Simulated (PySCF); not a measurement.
## Simulated absorption spectrum

C5H7FNO (charge +1).
SMILES: `Cc1c(F)oc[n+]1C`

Computed, not measured: TDDFT PBE0/def2-SVPD, vertical, gas phase, core orbitals frozen in the response in PySCF. Geometry: PBE0-D3(BJ)/def2-SVP; no solvent, vibrations or thermal averaging.

Computed states:

```csv
state,E (eV),f
S1,5.54,0.131
S2,7.50,0.028
S3,7.53,0.0006
S4,8.23,0.0063
S5,8.31,0.017
S6,8.35,0.485
```

Broadening: Gaussians 0.5 eV wide at half height, area fixed by f = 4.319×10⁻⁹ ∫ε dν̃. The cross-section is σ = 3.8235×10⁻²¹ ε cm², given in Mb (10⁻¹⁸ cm²). The width is an assumption, not a result. The curve ends short of the highest state used, and states not computed would add to its high-energy end.

Question: Give the broadened spectrum and its maxima.

Answer: 
λ (nm), σ (Mb) and a bar:
```
    160.0       5.01 ######
    161.8       5.00 ######
    163.6       5.65 ######
    165.4       5.88 #######
    167.2       5.38 ######
    169.0       4.31 #####
    170.8       3.03 ###
    172.6       1.89 ##
    174.4       1.05 #
    176.2       0.53 #
    178.0       0.24 
    179.8       0.10 
    181.6       0.04 
    183.4       0.01 
    185.2       0.00 
    187.0       0.00 
    188.8       0.00 
    190.6       0.00 
    192.4       0.00 
    194.2       0.01 
    196.0       0.03 
    197.8       0.07 
    199.6       0.17 
    201.4       0.38 
    203.2       0.78 #
    205.0       1.47 ##
    206.8       2.60 ###
    208.6       4.27 #####
    210.4       6.57 #######
    212.2       9.50 ###########
    214.0      12.92 ##############
    215.8      16.59 ###################
    217.6      20.18 #######################
    219.4      23.30 ##########################
    221.2      25.60 #############################
    223.0      26.82 ##############################
    224.8      26.86 ##############################
    226.6      25.78 #############################
    228.4      23.74 ###########################
    230.2      21.03 #######################
    232.0      17.95 ####################
    233.8      14.79 #################
    235.6      11.78 #############
    237.4       9.09 ##########
    239.2       6.80 ########
    241.0       4.94 ######
    242.8       3.49 ####
    244.6       2.40 ###
    246.4       1.61 ##
    248.3       1.03 #
    250.1       0.66 #
    251.9       0.41 
    253.7       0.25 
    255.5       0.15 
    257.3       0.09 
    259.1       0.05
```

Maxima: 224 nm (5.54 eV), ε about 7100, made up of S1 (100%); 165 nm (7.51 eV), ε about 1500, made up of S2 (97%) (ε in L mol⁻¹ cm⁻¹; maxima over ε = 5, shares over 10%). At its high-energy end, 7.75 eV, the curve is still rising (ε about 1300, from S2 and S6).

Question: Coming from long wavelengths, where does ε first pass 100 L mol⁻¹ cm⁻¹?

Answer: At about 252 nm (4.92 eV), 0.62 eV below S1.

Question: What would ε be at 5.54 eV, the highest of these maxima, with half the width (0.25 eV)?

Answer: About 14100 L mol⁻¹ cm⁻¹ against 7060, a factor of about 2.00; a lone state at its own centre would give exactly 2.

Question: On this curve, what absorbance would a 10⁻³ mol/L sample give at 193 nm over a 1 cm path?

Answer: 193 nm is 6.424 eV, where ε is about 1.1 L mol⁻¹ cm⁻¹, so A = ε c l ≈ 0.0011 (Beer–Lambert, with the gas-phase spectrum and the assumed width).

Time and hardware: the TDDFT PBE0/def2-SVPD run behind this (15 atoms in its input) needed 95 s of wall time on one thread (processor not recorded).
